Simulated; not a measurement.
Reaction (formal exchange of groups at the Si–C bond): `C=C([SiH3])C[SiH3]` + `C#CN` → `NC#C[SiH3]` + `C=C(C)[SiH3]`

Program: an electronic-structure code. Geometries: PBE0-D4/def2-TZVP. ΔE: electronic, gas phase. CCSD(T)/CBS is the MP2 limit (def2-TZVPP, def2-QZVPP) plus CCSD(T) − MP2 in def2-TZVPP, frozen cores. This one scheme is used for every species. Functionals use def2-TZVPP. HSE06 is defined as in plane-wave codes. Each species was taken in one conformer, which may not be the lowest.

```tsv
level	ΔE (kJ/mol)	difference from CCSD(T)/CBS
LDA (SPW92)	-49.0	0.8
PBE-D4	-50.9	-1.1
B97M-V	-59.7	-9.9
HSE06-D4	-51.3	-1.5
BHLYP-D4	-52.7	-2.9
ωB97M-V	-49.1	0.7
r2SCAN	-58.1	-8.3
r2SCANh	-57.4	-7.6
r2SCAN0	-56.5	-6.7
HF/def2-SVP	-63.8	-14.0
MP2/def2-TZVPP	-51.8	-2.0
HF/def2-QZVPP	-63.9	-14.1
MP2/def2-QZVPP	-51.1	-1.3
HF/CBS(def2)	-63.9	-14.1
MP2/CBS(def2)	-50.7	-0.9
CCSD/CBS(def2)	-50.8	-1.0
CCSD(T)/CBS	-49.8	0
```

Largest T1 diagnostic among the species: 0.013.

In def2-TZVPP, CCSD(T) changes the Hartree–Fock value by +13.1 kJ/mol (the triples alone add +1.0 kJ/mol) and MP2 changes it by +12.2 kJ/mol. The D4 term adds +8.8 kJ/mol with B3LYP and +5.0 kJ/mol with PBE0; it sums over pairs of atoms, weighted by their polarisabilities, and B3LYP, whose exchange is more repulsive, gets the larger term.

B3LYP here is the variant with VWN-RPA as its local correlation; programs differ in this.

CCSD(T)/CBS has its own doubt, a few kJ/mol and more with outer-core shells, so smaller differences from it don't rank the levels.

Wall times of runs on species here (6 to 15 atoms): HSE06-D4/def2-TZVPP single point, 0.6 s on 2 threads; CCSD(T)/def2-SVP single point (4 runs), 0.4 to 9 s each on 2 to 4 threads; PBE0-D4/def2-TZVP relaxation (4 runs), 4.1 to 64 s each on 2 to 4 threads; CCSD(T)/def2-QZVPP single point, 2.9 min on 2 threads. They ran on various Arm Neoverse and Intel Xeon processors (where recorded). Some hosts were shared, so the times are rough. The program was a development build.
